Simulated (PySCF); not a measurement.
**29Si chemical shifts**

[PySCF: GFN2-xTB structure; NMR shieldings at PBE0/pcSseg-1/GIAO; one conformer; relativity neglected; isolated molecule; rapidly exchanging positions averaged]

Shieldings were converted by a linear fit to measured shifts: 29Si: δ = 279.94 − 0.822σ (rms 8.9 ppm, 72 shifts, 25.8 ppm with the 6 outliers that the fit left out vs TMS, solution or neat liquid). A few per cent of atoms miss by over 2 rms, more outside the fitted compound classes.

**Question.** Give the 29Si shifts of `[SiH3]O[C@@]1([SiH3])C=CO[SiH2]1`, `NCC(F)(F)[Si@H]1C[SiH2][SiH2]1`, `F[C@@H]1C[SiH2][Si@@](F)(N[SiH3])C1`, `C=C(C)CN(C)[SiH2]S`, `Cc1ncnnc1O[SiH2]N`, `C=CCCN(C)[SiH2]S`, `CN1CCC(N([SiH3])[SiH3])=C1F`, `CCC1(N[SiH2]S)CC1`.

**Answer.** 
```tsv
compound	environment	δ (ppm)
[SiH3:1][O:2][C@@:3]1([SiH3:4])[CH:5]=[CH:6][O:7][SiH2:8]1	Si8: silicon bonded to C, O, 2 H, in a 5-membered ring	-9.1
[SiH3:1][O:2][C@@:3]1([SiH3:4])[CH:5]=[CH:6][O:7][SiH2:8]1	Si1: silicon bonded to O, 3 H	-44.9
[SiH3:1][O:2][C@@:3]1([SiH3:4])[CH:5]=[CH:6][O:7][SiH2:8]1	Si4: silicon bonded to C, 3 H	-57.1
[NH2:1][CH2:2][C:3]([F:4])([F:5])[Si@H:6]1[CH2:7][SiH2:8][SiH2:9]1	Si6: silicon bonded to 2 C, Si, H, in a 4-membered ring	-23.6
[NH2:1][CH2:2][C:3]([F:4])([F:5])[Si@H:6]1[CH2:7][SiH2:8][SiH2:9]1	Si8: silicon bonded to C, Si, 2 H, in a 4-membered ring	-54.2
[NH2:1][CH2:2][C:3]([F:4])([F:5])[Si@H:6]1[CH2:7][SiH2:8][SiH2:9]1	Si9: silicon bonded to 2 Si, 2 H, in a 4-membered ring	-69.2
[F:1][C@@H:2]1[CH2:3][SiH2:4][Si@@:5]([F:6])([NH:7][SiH3:8])[CH2:9]1	Si5: silicon bonded to C, F, N, Si, in a 5-membered ring	22.8
[F:1][C@@H:2]1[CH2:3][SiH2:4][Si@@:5]([F:6])([NH:7][SiH3:8])[CH2:9]1	Si8: silicon bonded to N, 3 H	-57.4
[F:1][C@@H:2]1[CH2:3][SiH2:4][Si@@:5]([F:6])([NH:7][SiH3:8])[CH2:9]1	Si4: silicon bonded to C, Si, 2 H, in a 5-membered ring	-77.2
C=C(C)CN(C)[SiH2]S	silicon bonded to N, S, 2 H	-31.1
Cc1ncnnc1O[SiH2]N	silicon bonded to N, O, 2 H	-26.2
C=CCCN(C)[SiH2]S	silicon bonded to N, S, 2 H	-31.6
CN1CCC(N([SiH3])[SiH3])=C1F	silicon bonded to N, 3 H (×2)	-45.8
CCC1(N[SiH2]S)CC1	silicon bonded to N, S, 2 H	-40.2
```

Time and hardware: 8 timed runs behind this (PBE0/pcSseg-1 NMR shielding; inputs of 18 to 23 atoms) took 55 s to 1.8 min of wall time each (median 74 s), on one thread of various Arm Neoverse and Intel Xeon processors. The hosts were shared with other jobs.
